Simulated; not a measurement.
## Nudged elastic band run: ClH5O4Si

Input:

```yaml
crystal:
  periodic: [false, false, false]
  atoms:
    - { symbol: Si, position_ang: [-0.443597, -0.250082, 0.153246] }
    - { symbol: O, position_ang: [-0.631017, -0.302285, 1.777011] }
    - { symbol: H, position_ang: [-0.326135, 0.48076, 2.256229] }
    - { symbol: O, position_ang: [1.110895, 0.182945, -0.309355] }
    - { symbol: H, position_ang: [1.709053, -0.564442, -0.425619] }
    - { symbol: O, position_ang: [-1.440773, 0.893704, -0.469091] }
    - { symbol: H, position_ang: [-1.271178, 1.160715, -1.377134] }
    - { symbol: O, position_ang: [-0.656437, -1.769584, -0.436261] }
    - { symbol: H, position_ang: [-1.278802, -2.325428, 0.041713] }
    - { symbol: Cl, position_ang: [1.568015, 2.135223, 1.985549] }
    - { symbol: H, position_ang: [1.609177, 1.371573, 0.913911] }
basis:
  gaussian: { orbitals: def2-SVP }
hamiltonian:
  xc: pbe0
  dispersion: d4
neb:
  order_check: false
  images: 9
  f_tol: 0.05
  max_iterations: 60
  final_atoms:
    - { symbol: Si, position_ang: [0.58847912, 0.1456139, -0.21727595] }
    - { symbol: O, position_ang: [-1.23381984, -0.12352362, 2.29767076] }
    - { symbol: H, position_ang: [-1.4711437, 0.5010531, 1.59224739] }
    - { symbol: O, position_ang: [1.11775925, 0.0287268, -1.76422166] }
    - { symbol: H, position_ang: [1.60166377, -0.77176515, -1.98956155] }
    - { symbol: O, position_ang: [-0.73187136, 1.15353151, -0.20225188] }
    - { symbol: H, position_ang: [-1.22233305, 1.18654641, -1.0308997] }
    - { symbol: O, position_ang: [0.25738198, -1.33843957, 0.37428785] }
    - { symbol: H, position_ang: [-0.27169594, -1.25434124, 1.19658882] }
    - { symbol: Cl, position_ang: [1.95766632, 1.09872541, 0.98970757] }
    - { symbol: H, position_ang: [-0.64288556, 0.38697146, 2.86390736] }
  initial_path:
    images:
      - { positions_ang: [[-0.443597, -0.250082, 0.153246], [-0.631017, -0.302285, 1.777011], [-0.326135, 0.48076, 2.256229], [1.110895, 0.182945, -0.309355], [1.709053, -0.564442, -0.425619], [-1.440773, 0.893704, -0.469091], [-1.271178, 1.160715, -1.377134], [-0.656437, -1.769584, -0.436261], [-1.278802, -2.325428, 0.041713], [1.568015, 2.135223, 1.985549], [1.609177, 1.371573, 0.913911]] }
      - { positions_ang: [[-0.35243254, -0.20341041, 0.12357266], [-0.51278324, -0.22670312, 1.8280306], [-0.45075678, 0.34117345, 2.27691281], [1.21063614, 0.1473795, -0.35053366], [1.75846022, -0.63984083, -0.45651284], [-1.31331622, 0.97557841, -0.50254492], [-1.36659224, 1.13535388, -1.2759214], [-0.67010715, -1.70259966, -0.45093361], [-1.26014102, -2.23594428, 0.08778907], [1.49658388, 2.10322373, 1.73087407], [1.40964995, 1.31888833, 1.09946621]] }
      - { positions_ang: [[-0.26126808, -0.15673881, 0.09389932], [-0.39454947, -0.15112123, 1.87905019], [-0.57537857, 0.2015869, 2.29759663], [1.31037729, 0.111814, -0.39171232], [1.80786744, -0.71523967, -0.48740668], [-1.18585944, 1.05745281, -0.53599885], [-1.46200648, 1.10999277, -1.1747088], [-0.6837773, -1.63561532, -0.46560621], [-1.24148003, -2.14646056, 0.13386514], [1.42515275, 2.07122445, 1.47619914], [1.21012289, 1.26620365, 1.28502142]] }
      - { positions_ang: [[-0.17010362, -0.11006722, 0.06422599], [-0.27631571, -0.07553935, 1.93006979], [-0.70000035, 0.06200036, 2.31828044], [1.41011843, 0.0762485, -0.43289098], [1.85727466, -0.7906385, -0.51830052], [-1.05840267, 1.13932722, -0.56945277], [-1.55742072, 1.08463165, -1.07349619], [-0.69744745, -1.56863098, -0.48027882], [-1.22281905, -2.05697684, 0.17994122], [1.35372163, 2.03922518, 1.22152421], [1.01059584, 1.21351898, 1.47057663]] }
      - { positions_ang: [[-0.07893916, -0.06339563, 0.03455265], [-0.15808195, 4.254e-05, 1.98108938], [-0.82462213, -0.07758619, 2.33896425], [1.50985958, 0.040683, -0.47406964], [1.90668188, -0.86603733, -0.54919436], [-0.93094589, 1.22120162, -0.60290669], [-1.65283496, 1.05927054, -0.97228359], [-0.7111176, -1.50164664, -0.49495142], [-1.20415807, -1.96749312, 0.22601729], [1.28229051, 2.00722591, 0.96684928], [0.81106879, 1.1608343, 1.65613185]] }
      - { positions_ang: [[0.0122253, -0.01672404, 0.00487931], [-0.03984819, 0.07562442, 2.03210898], [-0.94924391, -0.21717274, 2.35964806], [1.60960072, 0.0051175, -0.5152483], [1.9560891, -0.94143616, -0.5800882], [-0.80348911, 1.30307603, -0.63636061], [-1.7482492, 1.03390942, -0.87107099], [-0.72478775, -1.4346623, -0.50962403], [-1.18549708, -1.8780094, 0.27209336], [1.21085938, 1.97522664, 0.71217435], [0.61154173, 1.10814963, 1.84168706]] }
      - { positions_ang: [[0.12747607, 0.01574355, -0.03955174], [-0.27864252, 0.03579481, 2.08522133], [-1.05362387, -0.07352757, 2.20616793], [1.51123243, 0.00983936, -0.76504297], [1.88520404, -0.90750196, -0.86198287], [-0.78916556, 1.27316712, -0.54953887], [-1.64306597, 1.06443682, -0.90303673], [-0.52835381, -1.41541776, -0.33284165], [-1.00273686, -1.75327577, 0.45699245], [1.36022077, 1.79992639, 0.76768099], [0.36065627, 0.96391399, 2.04613112]] }
      - { positions_ang: [[0.24272683, 0.04821114, -0.08398279], [-0.51743685, -0.0040348, 2.13833369], [-1.15800383, 0.0701176, 2.0526878], [1.41286413, 0.01456122, -1.01483764], [1.81431897, -0.87356776, -1.14387754], [-0.77484201, 1.24325822, -0.46271712], [-1.53788274, 1.09496422, -0.93500247], [-0.33191986, -1.39617321, -0.15605927], [-0.81997663, -1.62854214, 0.64189154], [1.50958216, 1.62462614, 0.82318764], [0.10977081, 0.81967836, 2.25057518]] }
      - { positions_ang: [[0.3579776, 0.08067873, -0.12841385], [-0.75623118, -0.04386441, 2.19144605], [-1.26238378, 0.21376277, 1.89920766], [1.31449584, 0.01928308, -1.26463232], [1.7434339, -0.83963356, -1.42577221], [-0.76051846, 1.21334932, -0.37589537], [-1.43269951, 1.12549161, -0.96696822], [-0.13548591, -1.37692866, 0.0207231], [-0.6372164, -1.5038085, 0.82679064], [1.65894355, 1.4493259, 0.87869428], [-0.14111464, 0.67544272, 2.45501924]] }
      - { positions_ang: [[0.47322836, 0.11314631, -0.1728449], [-0.99502551, -0.08369402, 2.2445584], [-1.36676374, 0.35740794, 1.74572753], [1.21612754, 0.02400494, -1.51442699], [1.67254884, -0.80569935, -1.70766688], [-0.74619491, 1.18344041, -0.28907362], [-1.32751628, 1.15601901, -0.99893396], [0.06094803, -1.35768412, 0.19750548], [-0.45445617, -1.37907487, 1.01168973], [1.80830494, 1.27402565, 0.93420092], [-0.3920001, 0.53120709, 2.6594633]] }
      - { positions_ang: [[0.58847912, 0.1456139, -0.21727595], [-1.23381984, -0.12352362, 2.29767076], [-1.4711437, 0.5010531, 1.59224739], [1.11775925, 0.0287268, -1.76422166], [1.60166377, -0.77176515, -1.98956155], [-0.73187136, 1.15353151, -0.20225188], [-1.22233305, 1.18654641, -1.0308997], [0.25738198, -1.33843957, 0.37428785], [-0.27169594, -1.25434124, 1.19658882], [1.95766632, 1.09872541, 0.98970757], [-0.64288556, 0.38697146, 2.86390736]] }
```

Command:

```bash
$ dft run input.yaml --threads 4 --pin off --max-ram 5120MiB --backend cpu --events-out ev --progress --plain --runs-dir out
```

Output, in part (warnings, iteration lines, the closing report on the highest movable image, with atoms numbered from 0):

```
NEB end point (image 0): max|allowed force component| = 1.523e-2 eV/Å (the criterion of neb.relax_end_points is 1.000e-2)
NEB end point (image 10): max|allowed force component| = 1.804e-2 eV/Å (the criterion of neb.relax_end_points is 1.000e-2)
NEB iter   1: max|band force component| = 7.351e1 eV/Å  barrier→ = 23.8393 eV  barrier← = 23.9816 eV  Δτ_max = 0.2000 Å  (273 SCF iters)
NEB iter   2: max|band force component| = 1.789e1 eV/Å  barrier→ = 2.7817 eV  barrier← = 2.9240 eV  Δτ_max = 0.2000 Å  (258 SCF iters)
NEB iter   3: max|band force component| = 8.951e0 eV/Å  barrier→ = 1.5570 eV  barrier← = 1.6993 eV  Δτ_max = 0.2000 Å  (251 SCF iters)
NEB iter   4: max|band force component| = 3.244e0 eV/Å  barrier→ = 1.4576 eV  barrier← = 1.5999 eV  Δτ_max = 0.1993 Å  (252 SCF iters)
NEB iter   5: max|band force component| = 1.488e0 eV/Å  barrier→ = 1.3806 eV  barrier← = 1.5229 eV  Δτ_max = 0.1995 Å  (243 SCF iters)
NEB iter   6: max|band force component| = 7.434e-1 eV/Å  barrier→ = 1.3616 eV  barrier← = 1.5039 eV  Δτ_max = 0.2000 Å  (246 SCF iters)
NEB iter   7: max|band force component| = 2.064e0 eV/Å  barrier→ = 1.3225 eV  barrier← = 1.4647 eV  Δτ_max = 0.1014 Å  (248 SCF iters)
NEB iter   8: max|band force component| = 6.243e-1 eV/Å  barrier→ = 1.3062 eV  barrier← = 1.4484 eV  Δτ_max = 0.1964 Å  (233 SCF iters)
NEB iter   9: max|band force component| = 3.530e-1 eV/Å  barrier→ = 1.2885 eV  barrier← = 1.4308 eV  CI = image 5  Δτ_max = 0.2000 Å  (232 SCF iters)
NEB iter  10: max|band force component| = 6.574e-1 eV/Å  barrier→ = 1.2627 eV  barrier← = 1.4049 eV  CI = image 5  Δτ_max = 0.0995 Å  (240 SCF iters)
NEB iter  11: max|band force component| = 2.638e-1 eV/Å  barrier→ = 1.2390 eV  barrier← = 1.3813 eV  CI = image 5  Δτ_max = 0.2000 Å  (225 SCF iters)
NEB iter  12: max|band force component| = 2.797e-1 eV/Å  barrier→ = 1.2113 eV  barrier← = 1.3536 eV  CI = image 5  Δτ_max = 0.1011 Å  (242 SCF iters)
NEB iter  13: max|band force component| = 1.796e-1 eV/Å  barrier→ = 1.1912 eV  barrier← = 1.3335 eV  CI = image 5  Δτ_max = 0.1000 Å  (238 SCF iters)
NEB iter  14: max|band force component| = 2.465e-1 eV/Å  barrier→ = 1.1774 eV  barrier← = 1.3197 eV  CI = image 5  Δτ_max = 0.0504 Å  (231 SCF iters)
NEB iter  15: max|band force component| = 2.183e-1 eV/Å  barrier→ = 1.1729 eV  barrier← = 1.3152 eV  CI = image 5  Δτ_max = 0.0505 Å  (227 SCF iters)
NEB iter  16: max|band force component| = 1.767e-1 eV/Å  barrier→ = 1.1691 eV  barrier← = 1.3114 eV  CI = image 5  Δτ_max = 0.0500 Å  (229 SCF iters)
NEB iter  17: max|band force component| = 1.700e-1 eV/Å  barrier→ = 1.1666 eV  barrier← = 1.3089 eV  CI = image 5  Δτ_max = 0.0504 Å  (221 SCF iters)
NEB iter  18: max|band force component| = 1.440e-1 eV/Å  barrier→ = 1.1653 eV  barrier← = 1.3075 eV  CI = image 5  Δτ_max = 0.0501 Å  (228 SCF iters)
NEB iter  19: max|band force component| = 1.479e-1 eV/Å  barrier→ = 1.1646 eV  barrier← = 1.3069 eV  CI = image 5  Δτ_max = 0.0502 Å  (231 SCF iters)
NEB iter  20: max|band force component| = 1.216e-1 eV/Å  barrier→ = 1.1643 eV  barrier← = 1.3066 eV  CI = image 5  Δτ_max = 0.0502 Å  (231 SCF iters)
NEB iter  21: max|band force component| = 1.173e-1 eV/Å  barrier→ = 1.1642 eV  barrier← = 1.3064 eV  CI = image 5  Δτ_max = 0.0501 Å  (228 SCF iters)
NEB iter  22: max|band force component| = 1.376e-1 eV/Å  barrier→ = 1.1641 eV  barrier← = 1.3064 eV  CI = image 5  Δτ_max = 0.0991 Å  (227 SCF iters)
NEB iter  23: max|band force component| = 1.408e-1 eV/Å  barrier→ = 1.1641 eV  barrier← = 1.3064 eV  CI = image 5  Δτ_max = 0.0501 Å  (231 SCF iters)
NEB iter  24: max|band force component| = 8.490e-2 eV/Å  barrier→ = 1.1641 eV  barrier← = 1.3064 eV  CI = image 5  Δτ_max = 0.0501 Å  (213 SCF iters)
NEB iter  25: max|band force component| = 8.502e-2 eV/Å  barrier→ = 1.1641 eV  barrier← = 1.3064 eV  CI = image 5  Δτ_max = 0.0250 Å  (217 SCF iters)
NEB iter  26: max|band force component| = 8.893e-2 eV/Å  barrier→ = 1.1641 eV  barrier← = 1.3064 eV  CI = image 5  Δτ_max = 0.0251 Å  (218 SCF iters)
NEB iter  27: max|band force component| = 1.048e-1 eV/Å  barrier→ = 1.1641 eV  barrier← = 1.3064 eV  CI = image 5  Δτ_max = 0.0500 Å  (208 SCF iters)
NEB iter  28: max|band force component| = 1.146e-1 eV/Å  barrier→ = 1.1641 eV  barrier← = 1.3064 eV  CI = image 5  Δτ_max = 0.0500 Å  (212 SCF iters)
NEB iter  29: max|band force component| = 1.008e-1 eV/Å  barrier→ = 1.1641 eV  barrier← = 1.3064 eV  CI = image 5  Δτ_max = 0.0503 Å  (211 SCF iters)
NEB iter  30: max|band force component| = 6.644e-2 eV/Å  barrier→ = 1.1641 eV  barrier← = 1.3064 eV  CI = image 5  Δτ_max = 0.0505 Å  (210 SCF iters)
NEB iter  31: max|band force component| = 8.595e-2 eV/Å  barrier→ = 1.1641 eV  barrier← = 1.3064 eV  CI = image 5  Δτ_max = 0.0250 Å  (208 SCF iters)
NEB iter  32: max|band force component| = 5.949e-2 eV/Å  barrier→ = 1.1641 eV  barrier← = 1.3064 eV  CI = image 5  Δτ_max = 0.0250 Å  (211 SCF iters)
NEB iter  33: max|band force component| = 4.342e-2 eV/Å  barrier→ = 1.1641 eV  barrier← = 1.3064 eV  CI = image 5  Δτ_max = 0.0000 Å  (439 SCF iters)
Total energy: -28645.53475981 eV, -1052.7039857823 hartree
Atom 0 at     0.080458     0.162402     0.091095 Å, force     0.000041    -0.000042     0.000152 eV/Å
Atom 1 at    -0.058893     0.079195     1.884947 Å, force    -0.000073     0.000038     0.000010 eV/Å
Atom 2 at    -0.967129     0.006818     2.212592 Å, force    -0.000004    -0.000059    -0.000019 eV/Å
Atom 3 at     1.578426    -0.295592    -0.415841 Å, force    -0.000066     0.000028    -0.000092 eV/Å
Atom 4 at     1.528739    -1.076820    -0.978607 Å, force     0.000044     0.000002    -0.000001 eV/Å
Atom 5 at    -0.878366     1.281776    -0.639899 Å, force     0.000045     0.000033    -0.000049 eV/Å
Atom 6 at    -1.598811     0.831950    -1.099834 Å, force     0.000002    -0.000006     0.000002 eV/Å
Atom 7 at    -0.889093    -1.186556    -0.201271 Å, force    -0.000086    -0.000022    -0.000029 eV/Å
Atom 8 at    -0.588458    -2.030017     0.147638 Å, force     0.000055     0.000025     0.000034 eV/Å
Atom 9 at     1.265391     2.149873     1.102537 Å, force    -0.000021    -0.000054     0.000019 eV/Å
Atom 10 at     0.476936     1.090071     2.006842 Å, force     0.000062     0.000056    -0.000027 eV/Å
Dipole moment:    -0.640311    -0.953951     0.189906 e Å
```

The run converged. Beside the main top the profile has a ripple of under 15 meV (maxima at images 2, 5), which may be a very shallow well or noise. A vibrational analysis at the climbing image gives one clearly imaginary mode, 486i cm⁻¹: a first-order saddle point. The orbitals stay closed-shell, which can raise the energy where a bond breaks towards radicals; this wasn't checked here.

Final band (atoms are numbered from 1 in the order of the input):

| image | path coordinate (Å) | energy (eV) | Si1–O2 (Å) | Cl10–H11 (Å) | Si1–Cl10 (Å) |
| --- | --- | --- | --- | --- | --- |
| 0 | 0.00 | 0.00 | 1.64 | 1.32 | 3.62 |
| 1 | 1.00 | 0.17 | 1.64 | 1.29 | 3.91 |
| 2 | 2.01 | 0.21 | 1.66 | 1.30 | 4.01 |
| 3 | 3.01 | 0.20 | 1.66 | 1.30 | 3.97 |
| 4 | 4.00 | 0.37 | 1.67 | 1.31 | 3.35 |
| 5 | 5.00 | 1.16 | 1.80 | 1.60 | 2.53 |
| 6 | 6.13 | 0.92 | 2.04 | 2.37 | 2.15 |
| 7 | 7.27 | 0.63 | 3.06 | 2.37 | 2.06 |
| 8 | 8.40 | 0.11 | 3.33 | 2.36 | 2.07 |
| 9 | 9.54 | -0.12 | 3.24 | 2.60 | 2.08 |
| 10 | 10.67 | -0.14 | 3.12 | 3.28 | 2.06 |

Run time: 9.4 min on 4 threads of Arm Neoverse V1 (shared host), peak memory 0.29 GiB.
